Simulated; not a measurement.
Values are calculated unless marked as measured or tabulated.
Fr44+, 43 electrons, occupied as [Kr] 4d7.

Code: a radial shooting solver on a logarithmic mesh with Libxc functionals. Model: non-relativistic Kohn-Sham, TPSS, spin-polarised, spherical densities, point nucleus; open shells are filled with parallel spins first (spin-orbit coupling, left out, can overturn this in heavy ions); meta-GGA in the generalised Kohn-Sham scheme; relativity is left out, which matters for an element this heavy.

Energy parts (hartree):
| part | energy |
|---|---|
| total | -21221.8056 |
| kinetic | 21219.2919 |
| electron-nucleus | -46946.6257 |
| Hartree | 4820.6120 |
| exchange-correlation | -315.0839 |

Orbitals (lengths in bohr, moments of r in powers of bohr):
| orbital | occ. | eigenvalue (hartree) | <r> | <1/r> |
|---|---|---|---|---|
| 1s down | 1 | -3361.352 | 0.01738 | 86.46 |
| 1s up | 1 | -3361.351 | 0.01738 | 86.46 |
| 2s up | 1 | -636.6553 | 0.07292 | 20.45 |
| 2s down | 1 | -636.4960 | 0.07291 | 20.45 |
| 2p up | 3 | -617.0024 | 0.06155 | 20.48 |
| 2p down | 3 | -616.8843 | 0.06154 | 20.49 |
| 3s up | 1 | -210.4903 | 0.1804 | 8.109 |
| 3s down | 1 | -210.4360 | 0.1803 | 8.114 |
| 3p up | 3 | -201.2894 | 0.1712 | 8.062 |
| 3p down | 3 | -201.2252 | 0.1712 | 8.064 |
| 3d up | 5 | -184.3605 | 0.1487 | 7.982 |
| 3d down | 5 | -184.2355 | 0.1487 | 7.981 |
| 4s up | 1 | -96.25367 | 0.3590 | 3.998 |
| 4s down | 1 | -95.92427 | 0.3594 | 3.990 |
| 4p up | 3 | -92.05744 | 0.3552 | 3.942 |
| 4p down | 3 | -91.72194 | 0.3556 | 3.936 |
| 4d up | 5 | -84.54677 | 0.3432 | 3.837 |
| 4d down | 2 | -84.20005 | 0.3436 | 3.833 |

The highest occupied level is 4d down at -2291.2 eV. For comparison, the ionisation energy in NIST's Atomic Spectra Database is 2317 eV (theoretical). In exact Kohn-Sham theory the highest level is minus the ionisation energy, but local and semilocal functionals leave it too shallow, through self-interaction and a potential that decays too fast; potentials with the right tail come closer. Virial ratio -V/T = 2.00012.

Timing: the run behind this took 0.13 s of wall time on one thread (processor not recorded).
